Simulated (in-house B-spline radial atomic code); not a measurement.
Successive ionisation energies of radium; each step leads to the configuration of the next row (after the last: [Kr] 4d10 4f11). NIST's values go from ground level to ground level; the uncertainty of those that are theory runs from under 0.1 % in few-electron ions to several per cent in heavy many-electron ones. Computed with a B-spline radial code for spherical atoms: non-relativistic Hartree-Fock, average of the configuration, point nuclei.

This level leaves out relativity, spin-orbit splitting included, which matters for heavy ions.

```json
{"ion": "Ra11+", "configuration": "[Xe] 4f14 5d9", "ionisation energy (eV)": "233.4", "tabulated value (eV)": "227", "tabulated kind": "tabulated theory", "computed minus tabulated (eV)": "6.4", "highest orbital": "5d", "largest mean radius (bohr)": "0.94352"}
{"ion": "Ra12+", "configuration": "[Xe] 4f14 5d8", "ionisation energy (eV)": "256.7", "tabulated value (eV)": "250", "tabulated kind": "tabulated theory", "computed minus tabulated (eV)": "6.7", "highest orbital": "5d", "largest mean radius (bohr)": "0.93083"}
{"ion": "Ra13+", "configuration": "[Xe] 4f14 5d7", "ionisation energy (eV)": "280.6", "tabulated value (eV)": "274", "tabulated kind": "tabulated theory", "computed minus tabulated (eV)": "6.6", "highest orbital": "5d", "largest mean radius (bohr)": "0.91874"}
{"ion": "Ra14+", "configuration": "[Xe] 4f14 5d6", "ionisation energy (eV)": "304.8", "tabulated value (eV)": "299", "tabulated kind": "tabulated theory", "computed minus tabulated (eV)": "5.8", "highest orbital": "5d", "largest mean radius (bohr)": "0.90718"}
{"ion": "Ra15+", "configuration": "[Xe] 4f14 5d5", "ionisation energy (eV)": "329.6", "tabulated value (eV)": "324", "tabulated kind": "tabulated theory", "computed minus tabulated (eV)": "5.6", "highest orbital": "5d", "largest mean radius (bohr)": "0.89611"}
{"ion": "Ra16+", "configuration": "[Xe] 4f14 5d4", "ionisation energy (eV)": "354.8", "tabulated value (eV)": "356", "tabulated kind": "tabulated theory", "computed minus tabulated (eV)": "-1.2", "highest orbital": "5d", "largest mean radius (bohr)": "0.88547"}
{"ion": "Ra17+", "configuration": "[Xe] 4f14 5d3", "ionisation energy (eV)": "380.4", "tabulated value (eV)": "382", "tabulated kind": "tabulated theory", "computed minus tabulated (eV)": "-1.6", "highest orbital": "5d", "largest mean radius (bohr)": "0.87524"}
{"ion": "Ra18+", "configuration": "[Xe] 4f14 5d2", "ionisation energy (eV)": "406.5", "tabulated value (eV)": "409", "tabulated kind": "tabulated theory", "computed minus tabulated (eV)": "-2.5", "highest orbital": "5d", "largest mean radius (bohr)": "0.86538"}
{"ion": "Ra19+", "configuration": "[Xe] 4f14 5d1", "ionisation energy (eV)": "433.0", "tabulated value (eV)": "435", "tabulated kind": "tabulated theory", "computed minus tabulated (eV)": "-2.0", "highest orbital": "5d", "largest mean radius (bohr)": "0.85585"}
{"ion": "Ra20+", "configuration": "[Xe] 4f14", "ionisation energy (eV)": "?", "tabulated value (eV)": "?", "tabulated kind": "tabulated theory", "computed minus tabulated (eV)": "?", "highest orbital": "?", "largest mean radius (bohr)": "?"}
{"ion": "Ra21+", "configuration": "[Kr] 4d10 4f14 5s2 5p5", "ionisation energy (eV)": "?", "tabulated value (eV)": "?", "tabulated kind": "tabulated theory", "computed minus tabulated (eV)": "?", "highest orbital": "?", "largest mean radius (bohr)": "?"}
{"ion": "Ra22+", "configuration": "[Kr] 4d10 4f14 5s2 5p4", "ionisation energy (eV)": "602.3", "tabulated value (eV)": "630", "tabulated kind": "tabulated theory", "computed minus tabulated (eV)": "-27.7", "highest orbital": "5p", "largest mean radius (bohr)": "0.78036"}
{"ion": "Ra23+", "configuration": "[Kr] 4d10 4f14 5s2 5p3", "ionisation energy (eV)": "?", "tabulated value (eV)": "?", "tabulated kind": "tabulated theory", "computed minus tabulated (eV)": "?", "highest orbital": "?", "largest mean radius (bohr)": "?"}
{"ion": "Ra24+", "configuration": "[Kr] 4d10 4f14 5s2 5p2", "ionisation energy (eV)": "661.0", "tabulated value (eV)": "740", "tabulated kind": "tabulated theory", "computed minus tabulated (eV)": "-79.0", "highest orbital": "5p", "largest mean radius (bohr)": "0.76838"}
{"ion": "Ra25+", "configuration": "[Kr] 4d10 4f14 5s2 5p1", "ionisation energy (eV)": "690.8", "tabulated value (eV)": "770", "tabulated kind": "tabulated theory", "computed minus tabulated (eV)": "-79.2", "highest orbital": "5p", "largest mean radius (bohr)": "0.7626"}
{"ion": "Ra26+", "configuration": "[Kr] 4d10 4f14 5s2", "ionisation energy (eV)": "765.3", "tabulated value (eV)": "860", "tabulated kind": "tabulated theory", "computed minus tabulated (eV)": "-94.7", "highest orbital": "5s", "largest mean radius (bohr)": "0.73985"}
{"ion": "Ra27+", "configuration": "[Kr] 4d10 4f14 5s1", "ionisation energy (eV)": "797.9", "tabulated value (eV)": "900", "tabulated kind": "tabulated theory", "computed minus tabulated (eV)": "-102.1", "highest orbital": "5s", "largest mean radius (bohr)": "0.73436"}
{"ion": "Ra28+", "configuration": "[Kr] 4d10 4f14", "ionisation energy (eV)": "1042.8", "tabulated value (eV)": "970", "tabulated kind": "tabulated theory", "computed minus tabulated (eV)": "72.8", "highest orbital": "4f", "largest mean radius (bohr)": "0.38249"}
{"ion": "Ra29+", "configuration": "[Kr] 4d10 4f13", "ionisation energy (eV)": "1101.1", "tabulated value (eV)": "1040", "tabulated kind": "tabulated theory", "computed minus tabulated (eV)": "61.1", "highest orbital": "4f", "largest mean radius (bohr)": "0.38082"}
{"ion": "Ra30+", "configuration": "[Kr] 4d10 4f12", "ionisation energy (eV)": "1160.5", "tabulated value (eV)": "1110", "tabulated kind": "tabulated theory", "computed minus tabulated (eV)": "50.5", "highest orbital": "4f", "largest mean radius (bohr)": "0.37912"}
```

Question: Fill in the row of Ra20+.

Answer: ionisation energy (eV): 545.0; tabulated value (eV): 570; computed minus tabulated (eV): -25.0; highest orbital: 5p; largest mean radius (bohr): 0.79339.

Question: Fill in the row of Ra21+.

Answer: ionisation energy (eV): 573.5; tabulated value (eV): 600; computed minus tabulated (eV): -26.5; highest orbital: 5p; largest mean radius (bohr): 0.78658.

Question: Fill in the row of Ra23+.

Answer: ionisation energy (eV): 631.5; tabulated value (eV): 660; computed minus tabulated (eV): -28.5; highest orbital: 5p; largest mean radius (bohr): 0.7743.

Run times: 21 timed runs behind this took 0.06 to 0.13 s of wall time each (median 0.08 s), on one thread (processor not recorded).
